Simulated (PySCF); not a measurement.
Spectrum to structure. Theory: TDDFT B3LYP/def2-SVPD, vertical, gas phase, core orbitals frozen in the response (PySCF 2.14.0, density-fitted response routines). Geometries: GFN2-xTB, one conformer each.

```tsv
state	λ (nm)	f
S1	211.8	0.0063
S2	203.2	0.0048
S3	195.8	0.0092
S4	187.2	0.0018
S5	184.8	0.0064
S6	181.8	0.110
S7	181.7	0.0092
S8	177.7	0.102
```

**Question.** Which structure fits? All have the formula C3H11NOSi2.
A. `CO[SiH2]/C=C/[SiH2]N`
B. `CO[SiH2]/C=C\[SiH2]N`
C. `C=C(C)[SiH2]N[SiH2]O`

**Answer.** C. Its S1, at 5.85 eV, is the highest among the candidates; the nearest of the others has S1 at 5.13 eV. S1 is HOMO→LUMO (99%). Löwdin shares by element: HOMO nitrogen 53%, silicon 21%, hydrogen 6% or more (atoms not listed hold the other 20%); LUMO carbon 63% or more, silicon 8% or more, hydrogen 6% or more (atoms not listed hold the other 22%). At the same level the other candidates give, for their lowest levels:
- `CO[SiH2]/C=C/[SiH2]N`: 242 nm (f 0.005); 233 nm (f 0.002); 208 nm (f 0.073); 199 nm (f 0.011); 193 nm (f 0.392); T1 4.07 eV; HOMO -7.21, LUMO -1.23 eV
- `CO[SiH2]/C=C\[SiH2]N`: 249 nm (f 0.003); 236 nm (f 0.003); 212 nm (f 0.037); 204 nm (f 0.017); 198 nm (f 0.234); T1 4.01 eV; HOMO -7.14, LUMO -1.32 eV

Conformer computed: `[CH2:1]=[C:2]([CH3:3])[SiH2:4][NH:5][SiH2:6][OH:7]`: C1–C2–Si4–N5 -17°, C2–Si4–N5–Si6 169°, Si4–N5–Si6–O7 27°, H–O7–Si6–N5 46°.
Triplets come from the Tamm–Dancoff approximation.

Time and hardware: 3 timed runs behind this (TDDFT B3LYP/def2-SVPD; inputs of 18 atoms) took 52 to 99 s of wall time each, on one thread of Arm Neoverse N1 or Intel Xeon Platinum 8259CL. The hosts were shared with other jobs.
